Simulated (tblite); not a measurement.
C7H6FNSi.
Atom-mapped SMILES: `[N:1]#[C:2]/[CH:3]=[C:4]1[CH:5]=[CH:6]/[C:7](=[CH:8]\[F:9])[SiH2:10]/1` (hydrogens: H11 on C3; H12 on C5; H13 on C6; H14 on C8; H15, H16 on Si10)

Computed geometry: GFN2-xTB, gas phase.

Entries marked ? are missing. Bonds in one row agree within 0.01 Å.

```json
{"coordinate": "N1≡C2", "value": "1.149 Å"}
{"coordinate": "C2–C3", "value": "?"}
{"coordinate": "C3=C4", "value": "?"}
{"coordinate": "C4–C5", "value": "1.441 Å"}
{"coordinate": "C5=C6", "value": "1.347 Å"}
{"coordinate": "C6–C7", "value": "?"}
{"coordinate": "C7=C8", "value": "?"}
{"coordinate": "C8–F9", "value": "1.346 Å"}
{"coordinate": "C7–Si10", "value": "1.895 Å"}
{"coordinate": "C4–Si10", "value": "1.899 Å"}
{"coordinate": "C3–H11", "value": "1.085 Å"}
{"coordinate": "C5–H12", "value": "1.080 Å"}
{"coordinate": "C6–H13", "value": "1.079 Å"}
{"coordinate": "C8–H14", "value": "1.079 Å"}
{"coordinate": "Si10–H15, Si10–H16", "value": "1.461 Å"}
{"coordinate": "N1–C2–C3", "value": "179.9°"}
{"coordinate": "C2–C3–C4", "value": "121.8°"}
{"coordinate": "C3–C4–C5", "value": "123.2°"}
{"coordinate": "C3–C4–Si10", "value": "?"}
{"coordinate": "C5–C4–Si10", "value": "108.8°"}
{"coordinate": "C4–C5–C6", "value": "116.9°"}
{"coordinate": "C5–C6–C7", "value": "116.8°"}
{"coordinate": "C6–C7–C8", "value": "?"}
{"coordinate": "C6–C7–Si10", "value": "?"}
{"coordinate": "C8–C7–Si10", "value": "127.4°"}
{"coordinate": "C7–C8–F9", "value": "122.9°"}
{"coordinate": "C4–Si10–C7", "value": "88.7°"}
```

**Question.** Fill in the missing values.

**Answer.** 
- C2–C3 = 1.399 Å, drawn single (nitrile carbon to alkene CH carbon); 0.02 Å below the sum of covalent radii, 1.42 Å.
- C3=C4 = 1.348 Å, drawn double (alkene CH carbon to fully substituted alkene carbon); 0.11 Å below the sum of covalent radii, 1.46 Å.
- C6–C7 = 1.448 Å, drawn single (alkene CH carbon to fully substituted alkene carbon); 0.01 Å below the sum of covalent radii, 1.46 Å.
- C7=C8 = 1.330 Å, drawn double (fully substituted alkene carbon to vinylic C–F carbon); 0.13 Å below the sum of covalent radii, 1.46 Å.
- C3–C4–Si10 = 128.0°, at the fully substituted alkene carbon; the outer atoms are 2.928 Å apart.
- C6–C7–C8 = 123.9°, at the fully substituted alkene carbon; the outer atoms are 2.452 Å apart.
- C6–C7–Si10 = 108.7°, at the fully substituted alkene carbon, inside a 5-membered ring; the outer atoms are 2.729 Å apart.

Radii are Cordero's, carbon taken as 0.76, 0.73 or 0.69 Å for four, three, and two or fewer neighbours.

Its GFN2-xTB frequencies are all real (lowest 41 cm⁻¹).

The run took 1.2 s of wall time on one thread, Arm Neoverse N1 (aarch64), shared host. That covers the optimisation of the geometry.
